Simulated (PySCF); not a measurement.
Molecule: SMILES NC1CCCCC1, C6H13N.

Bonds (- single, = double, # triple, : aromatic): N1-C2, C2-C3, C3-C4, C4-C5, C5-C6, C6-C7, C7-C2. N1 carries H8, H9; C2 carries H10; C3 carries H11, H12; C4 carries H13, H14; C5 carries H15, H16; C6 carries H17, H18; C7 carries H19, H20. H11, H13, H15, H17, H19 are cis to N1 on the ring; H12, H14, H16, H18, H20 are trans to N1 on the ring.

Geometry PBE0-D3(BJ)/def2-SVP throughout; GIAO in PySCF 2.14.0 with density-fitted response routines, gas phase, one conformer, non-relativistic; equivalent atoms averaged; functional PBE0.

**Question.** How do the absolute shieldings σ depend on the basis set? (a selection of nuclei; ppm; last column core-seconds on shared hosts with different chips, so compare them loosely)

**Answer.** 
```csv
basis set,functions,N1,C2,C3/C7,C4/C6,C5,H10,H12/H20,H13/H17,H11/H19,core-s
STO-3G,48,276.6,188.7,205.0,208.1,208.4,31.26,31.55,31.65,32.25,5.3
pcSseg-0,89,215.0,141.6,153.8,166.9,167.1,30.66,31.14,31.30,32.23,9.3
6-31G,89,215.7,150.7,161.3,172.9,173.1,30.02,30.75,30.93,31.71,11
6-31G*,124,215.8,145.8,157.0,168.2,168.3,29.50,30.16,30.32,31.09,15
cc-pVDZ,163,220.4,144.6,156.1,168.3,168.3,29.22,29.58,29.70,30.63,22
def2-SVP,163,220.1,144.6,155.4,167.9,167.9,29.35,29.74,29.88,30.80,21
pcSseg-1,184,207.1,132.1,143.6,156.2,156.4,29.20,29.52,29.66,30.64,28
"6-311+G(2d,p)",267,205.6,133.8,145.5,158.2,158.4,29.31,29.69,29.81,30.82,47
aug-cc-pVDZ,278,214.9,143.4,154.6,166.8,167.0,29.14,29.48,29.60,30.64,54
def2-TZVP,295,207.5,132.6,144.8,157.6,157.7,29.24,29.64,29.78,30.75,59
```

**Question.** Which nucleus among those listed moves most, in ppm?

**Answer.** N1 (amine nitrogen): from 205.6 ppm with 6-311+G(2d,p) to 276.6 ppm with STO-3G. The smallest spread is 1.62 ppm, at H11/H19. Proton shifts span only some 12 ppm, so a few tenths of a ppm matter as much there as several ppm in carbon.

**Question.** Taking the largest basis, def2-TZVP (295 functions), as the yardstick, rank the others by their worst heavy-atom deviation.

**Answer.** pcSseg-1 1.3 ppm (184 functions), 6-311+G(2d,p) 1.8 ppm (267 functions), pcSseg-0 9.4 ppm (89 functions), aug-cc-pVDZ 10.7 ppm (278 functions), def2-SVP 12.6 ppm (163 functions), cc-pVDZ 12.9 ppm (163 functions), 6-31G* 13.1 ppm (124 functions), 6-31G 18.0 ppm (89 functions), STO-3G 69.1 ppm (48 functions).

A small basis that lands close on one nucleus may do so by chance; judge by the trend and by all nuclei.
